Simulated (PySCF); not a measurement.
How the electrostatic solvation energy scales with the dielectric constant

System: CH$_{4}$CdO (SMILES C[O][CdH]), singlet, at a GFN2-xTB geometry (strongly bent at Cd, where two-coordinate Cd(II) is normally close to linear, so the solvation energies below belong to a distorted shape) (core potentials on Cd). Level: HF/def2-SVP run with PySCF. Sums are taken with unrounded values, so a last digit can differ.

IEF-PCM at a fixed geometry gives E(solvent) - E(gas) = -22.06 kcal/mol in water (ε = 78.3553). Other solvents: acetonitrile (ε = 35.688), dichloromethane (ε = 8.93), chloroform (ε = 4.7113).

Question: Estimate the other solvents by scaling with f(ε) = (ε - 1)/(2ε + 1) (Onsager, for a dipole).

Answer: f = 0.4905 for water; each estimate is -22.06 × f(ε)/0.4905.
| solvent | f(ε) | estimate (kcal/mol) | IEF-PCM run (kcal/mol) |
|---|---|---|---|
| acetonitrile | 0.4793 | -21.55 | -21.50 |
| dichloromethane | 0.4205 | -18.91 | -18.61 |
| chloroform | 0.3561 | -16.01 | -15.53 |
The scaling leaves out higher multipoles, the cavity's shape and the solute's polarisation. Cavity and dispersion terms are in neither column.
